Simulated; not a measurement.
The radon ion Rn+, configuration [Hg] 6p5. All-electron calculation, scalar-relativistic Kohn-Sham, PBEsol, spin-polarised, spherical densities, finite nucleus; open shells are filled with parallel spins first (spin-orbit coupling, left out, can overturn this in heavy ions); Fermi nuclear charge, rms radius 5.6915 fm. Program: a radial shooting solver on a logarithmic mesh with Libxc functionals.

Normalised radial functions P(r) = r R(r), r in bohr:

r           5d up  5d down    6p up
0.001444   0.0000   0.0000   0.0024
0.001681   0.0001   0.0001   0.0030
0.001941   0.0001   0.0001   0.0038
0.00226    0.0001   0.0001   0.0049
0.002631   0.0002   0.0002   0.0062
0.003062   0.0003   0.0003   0.0079
0.003565   0.0005   0.0005   0.0101
0.004117   0.0007   0.0007   0.0126
0.004793   0.0010   0.0010   0.0159
0.00558    0.0016   0.0016   0.0201
0.006496   0.0023   0.0023   0.0252
0.007502   0.0034   0.0034   0.0311
0.008734   0.0050   0.0050   0.0385
0.01017    0.0074   0.0074   0.0473
0.01184    0.0108   0.0109   0.0574
0.01378    0.0158   0.0159   0.0689
0.01591    0.0225   0.0225   0.0806
0.01853    0.0323   0.0324   0.0934
0.02157    0.0460   0.0461   0.1057
0.02511    0.0645   0.0646   0.1160
0.02923    0.0892   0.0893   0.1223
0.03376    0.1192   0.1193   0.1226
0.0393     0.1585   0.1587   0.1141
0.04575    0.2055   0.2058   0.0944
0.05326    0.2585   0.2589   0.0617
0.062      0.3134   0.3139   0.0165
0.07161    0.3609   0.3614  -0.0351
0.08336    0.3963   0.3969  -0.0921
0.09705    0.4037   0.4044  -0.1411
0.113      0.3692   0.3698  -0.1690
0.1315     0.2816   0.2820  -0.1629
0.1519     0.1463   0.1465  -0.1188
0.1768    -0.0426  -0.0427  -0.0341
0.2059    -0.2533  -0.2537   0.0740
0.2397    -0.4445  -0.4452   0.1765
0.279     -0.5665  -0.5674   0.2382
0.3222    -0.5779  -0.5788   0.2324
0.3751    -0.4565  -0.4571   0.1478
0.4367    -0.2048  -0.2050  -0.0019
0.5084     0.1372   0.1375  -0.1754
0.5918     0.5044   0.5053  -0.3174
0.6835     0.8094   0.8108  -0.3760
0.7957     1.0276   1.0292  -0.3285
0.9263     1.1071   1.1088  -0.1707
1.078      1.0519   1.0532   0.0633
1.245      0.9067   0.9070   0.3070
1.45       0.7029   0.7017   0.5349
1.688      0.4941   0.4917   0.6920
1.965      0.3142   0.3113   0.7570
2.287      0.1794   0.1770   0.7309
2.642      0.0947   0.0930   0.6394
3.075      0.0423   0.0414   0.5012
3.58       0.0163   0.0159   0.3529
4.168      0.0053   0.0051   0.2224
4.852      0.0014   0.0014   0.1248
5.604      0.0003   0.0003   0.0639
6.524      0.0001   0.0001   0.0271
7.595      0.0000   0.0000   0.0096

5d up: eigenvalue -55.681 eV, 2 radial nodes at r = 0.171, 0.480 bohr, <r> = 1.08 bohr, 90 % of the charge inside 1.59 bohr. 5d down: eigenvalue -55.554 eV, 2 radial nodes at r = 0.171, 0.480 bohr, <r> = 1.07 bohr, 90 % of the charge inside 1.59 bohr. 6p up: eigenvalue -16.286 eV, 4 radial nodes at r = 0.0651, 0.186, 0.436, 1.04 bohr, <r> = 2.34 bohr, 90 % of the charge inside 3.42 bohr.

The calculation behind this needed 0.29 s (wall time) on one thread (processor not recorded).
